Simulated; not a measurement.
Results of a calculation; reference values are marked as such.
Problem. The mean radii <r> (bohr) of the occupied orbitals of an atom or ion are listed with their occupations. Level of theory: scalar-relativistic Kohn-Sham, PBE, spin-polarised, spherical densities, point nucleus (a radial shooting solver on a logarithmic mesh with Libxc functionals).

| orbital | occ. | <r> |
|---|---|---|
| 1s up | 1 | 0.01299 |
| 1s down | 1 | 0.01299 |
| 2s up | 1 | 0.05451 |
| 2s down | 1 | 0.05451 |
| 2p up | 3 | 0.05132 |
| 2p down | 3 | 0.05132 |
| 3s up | 1 | 0.1408 |
| 3s down | 1 | 0.1408 |
| 3p up | 3 | 0.1459 |
| 3p down | 3 | 0.1459 |
| 3d up | 5 | 0.1329 |
| 3d down | 5 | 0.1329 |
| 4s up | 1 | 0.3038 |
| 4s down | 1 | 0.3038 |
| 4p up | 3 | 0.3288 |
| 4p down | 3 | 0.3288 |
| 4d up | 5 | 0.3406 |
| 4d down | 5 | 0.3405 |
| 4f up | 7 | 0.3339 |
| 4f down | 7 | 0.3338 |
| 5s up | 1 | 0.6266 |
| 5s down | 1 | 0.6249 |
| 5p up | 3 | 0.7078 |
| 5p down | 3 | 0.7054 |
| 5d up | 5 | 0.8261 |
| 5d down | 5 | 0.8228 |
| 6s up | 1 | 1.382 |
| 6s down | 1 | 1.395 |
| 6p up | 3 | 1.731 |
| 6p down | 3 | 1.763 |
| 5f up | 7 | 1.326 |
| 7s up | 1 | 3.662 |

Name the element and its charge. Open shells, if any, are filled with parallel spins first.

Solution. Z = 95, americium, charge +1: Am+ in [Rn] 5f7 7s1. The 1s radius gives Z: for a bare nucleus <r> = (2 gamma + 1)/(2Z) with gamma = sqrt(1 - (Z/c)^2), 0.01285 bohr for Z = 95, and screening makes it slightly larger (0.01299 here). The occupations add up to 94, and the charge is Z minus that.

Cost: the run behind this took 0.41 s of wall time on one thread (processor not recorded).
